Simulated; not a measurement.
Ideal-gas functions of `[SiH3][SiH2]I` at 500 K and 1 bar, from a frequency run at PBE0-D4/def2-TZVP.

Molar mass 188.12 g/mol, point group Cs (symmetry number 1), electronic degeneracy 1, moments of inertia 59.044, 431.894, 479.101 u Å². Harmonic wavenumbers (cm⁻¹, unscaled): 88, 108, 337, 346, 443, 508, 554, 674, 751, 867, 926, 933, 938, 2214, 2224, 2233, 2234, 2244.

Use S(trans) = R[1.5 ln M + 2.5 ln T − 1.1517]; rotational temperatures θ = 24.2544 K / I; S(rot) = R[ln(√π/σ · √(T³/θAθBθC)) + 1.5]; for each mode x = 1.438777 ν̃/T, S = R[x/(eˣ − 1) − ln(1 − e⁻ˣ)] and H = RT x/(eˣ − 1); 1 cm⁻¹ = 0.0119627 kJ/mol; R = 8.31446 J/(mol·K).

Question: By hand: the entropy, in J/(mol·K).

Answer: Translation 184.9. Rotation: θ = 0.4108, 0.0562, 0.0506 K, giving 122.8. Vibration, mode by mode: 19.76, 18.06, 8.89, 8.69, 6.84, 5.86, 5.27, 4.00, 3.36, 2.58, 2.26, 2.22, 2.20, 0.11, 0.10, 0.10, 0.10, 0.10, in all 90.5. Electronic 0.0. Sum 398.2 J/(mol·K).

Question: By hand: H − E and G − E in kJ/mol, counted from the electronic energy.

Answer: Zero-point energy ½ × 18622 × 0.0119627 = 111.4; thermal vibration 23.8; translation, rotation and pV give 4 RT = 16.6. H − E = 151.8 kJ/mol, and G − E = 151.8 − 500 × 398.2/1000 = -47.3 kJ/mol.

Vibration gives 23 % of the entropy, 37.8 J/(mol·K) of it from the modes under 150 cm⁻¹: soft modes count most, and the harmonic formula is weakest for them.

Wall times of runs on this molecule (8 atoms): PBE0-D4/def2-TZVP relaxation, 28 s; PBE0-D4/def2-TZVP vibrational analysis, 2.3 min. They ran on 2 threads of Arm Neoverse V1. The hosts were shared, and the program was a development build.
